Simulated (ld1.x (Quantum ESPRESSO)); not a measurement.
**Fr TM: all-electron and pseudo phase curves**

ld1.x (Quantum ESPRESSO) 7.5 input, shortened:

```
&input
   title='Fr', zed=87., rel=1, dft='PBE', iswitch=3,
   config='[Rn] 6d-2 7s1 7p0'
 /
 &inputp
   pseudotype=2, tm=.true., lloc=2,
   nlcc=.true., rcore=2.20
 /
3
7S  1  0   1.00   0.00  3.85  3.85  0.0
7P  2  1   0.00   0.00  3.95  3.95  0.0
6D  3  2  -2.00   0.05  3.70  3.70  0.0
 &test
   configts(1)='7s1 7p0'
 /
```

The phase is arctan(r·u′/u) with u = r·R(r), unwrapped; energies in Ry, scanned from -2 to 5 Ry. A pole is an energy at which the radial function vanishes at the test radius. The pseudo phase is shifted by a multiple of π to meet the all-electron one at the reference energy, and phase errors are pseudo minus all-electron; the curves can meet again beyond the range given. Levels narrower than the energy grid can be missing from the lists of poles. Where the grid stepped over a known ghost or core level, its pole and its step of π were put in at the level’s energy.

```
channel  radius (bohr)  reference energy (Ry)  poles, all-electron      poles, pseudo  unbroken range about the reference energy with phases within 0.05 rad  phase error 1 Ry above the reference energy (rad)
      s           4.28                  -0.16           0.92, 4.64  -0.19, 0.95, 3.41                                                            -0.2 to 1.7                                             +0.009
      p           4.28                  -0.04          -0.83, 1.80         0.11, 3.55                                                            -0.4 to 0.0                                             -1.989
      d           4.28                   0.05           0.54, 3.31         0.53, 3.10                                                              below 1.4                                             -0.011
```

Note: ghost state, extra bound levels that the all-electron valence spectrum of the same l lacks: s at -2.57 eV. A true bound ghost makes a file unfit for plane-wave use.

Phases in the p channel:

```json
{"E (Ry)": "-2.00", "all-electron": "1.387", "pseudo": "-1.738"}
{"E (Ry)": "-1.52", "all-electron": "1.343", "pseudo": "-1.761"}
{"E (Ry)": "-1.04", "all-electron": "1.070", "pseudo": "-1.793"}
{"E (Ry)": "-0.56", "all-electron": "-1.773", "pseudo": "-1.846"}
{"E (Ry)": "-0.08", "all-electron": "-1.964", "pseudo": "-1.966"}
{"E (Ry)": "0.40", "all-electron": "-2.828", "pseudo": "-5.272"}
{"E (Ry)": "0.88", "all-electron": "-4.377", "pseudo": "-6.176"}
{"E (Ry)": "1.36", "all-electron": "-4.623", "pseudo": "-7.327"}
{"E (Ry)": "1.84", "all-electron": "-4.718", "pseudo": "-7.623"}
{"E (Ry)": "2.32", "all-electron": "-4.788", "pseudo": "-7.734"}
{"E (Ry)": "2.80", "all-electron": "-4.880", "pseudo": "-7.794"}
{"E (Ry)": "3.28", "all-electron": "-5.131", "pseudo": "-7.835"}
{"E (Ry)": "3.76", "all-electron": "-7.030", "pseudo": "-7.868"}
{"E (Ry)": "4.24", "all-electron": "-7.641", "pseudo": "-7.900"}
{"E (Ry)": "4.72", "all-electron": "-7.756", "pseudo": "-7.939"}
```

Timing: the calculation behind this took 0.98 s of wall time on one thread (processor not recorded).
